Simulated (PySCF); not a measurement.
# Static response to an electric field

Species: C3H7BO2.
Structure used (GFN2-xTB), in Å, numbered top down from 1:
```xyz
13
C3H7BO2 angstrom
B      2.129   -0.699    0.922
C      0.723   -0.354    0.304
O     -0.417   -0.733    1.041
C     -1.515   -0.098    0.422
C     -0.886    1.087   -0.348
O      0.495    0.984   -0.077
H      2.213   -1.631    1.612
H      3.045   -0.065    0.591
H      0.745   -0.980   -0.639
H     -2.209    0.218    1.202
H     -2.023   -0.789   -0.264
H     -1.229    2.061    0.005
H     -1.075    1.001   -1.426
```

Level: PBE0/def2-SVPD (PySCF), static field, nuclei fixed, core orbitals frozen in the response. The polarisability tensor in these axes (au):

```
x   65.87 -4.45  3.34
y   -4.45 53.49 -3.52
z    3.34 -3.52 50.73
```

Task: Diagonalise the tensor; give its mean and Δα, where Δα² is half the sum of the squared differences of the eigenvalues.

Result: Principal values 48.33, 53.42 and 68.36 au; mean 56.70 au = 8.40 Å³ = 9.35 × 10⁻⁴⁰ C²·m²/J; Δα = 18.03 au (32 % of the mean).

Task: What is the dipole moment, and where does it point?

Result: (-1.24, -0.01, -1.03) D, 1.61 D in size, pointing from the negative to the positive side. Measured along this direction, the outermost atoms are H8 and H7 at the negative end and H11 and H13 at the positive end.

Task: Find the Langevin capture rate constant for O2+ (31.990 u) meeting this molecule (86.054 u), k = 2.342 × 10⁻⁹ cm³/s × √(α in Å³ / reduced mass in u).

Result: The reduced mass is 23.32 u, so k = 1.41 × 10⁻⁹ cm³/s. The formula leaves out the permanent dipole, which adds to the capture rate.

Task: What depolarisation ratio follows for Rayleigh scattering of linearly polarised light, taking the static tensor?

Result: ρ = 3Δα²/(45ᾱ² + 4Δα²) = 975.3/(144670 + 1300.4) = 0.00668.

Task: In a dilute gas of rigid molecules at 400 K, how does the orientational term μ²/3kT compare with the electronic polarisability?

Result: In Gaussian units μ²/3kT = 15.73 Å³ against 8.40 Å³, a ratio of 1.87; the Debye molar polarisation (4π/3)N_A(α + μ²/3kT) is 60.9 cm³/mol, leaving out the vibrational part.

Task: Form Σ f/ω² (atomic units) for the 6 lowest TDDFT singlets, given as eV and f, and set it beside the mean polarisability, which is this sum over all singlets: 4.41, 0.0131; 4.97, 0.0000; 6.30, 0.0001; 6.60, 0.0026; 6.89, 0.0036; 7.00, 0.0174.

Result: They add up to 0.86 au, 1.5 % of the 56.70 au; the largest single term is 0.50 au, from the state at 4.41 eV. Terms in order: 0.50, 0.00, 0.00, 0.04, 0.06, 0.26 au. Higher excitations give the rest. The strengths listed sum to 0.037.

Geometry: GFN2-xTB, one conformer, isolated molecule.

Cost: the TDDFT PBE0/def2-SVPD run behind this (13 atoms in its input) took 18 s of wall time on one thread of Arm Neoverse V1, with a peak memory of 0.74 GiB. The host was shared with other jobs.
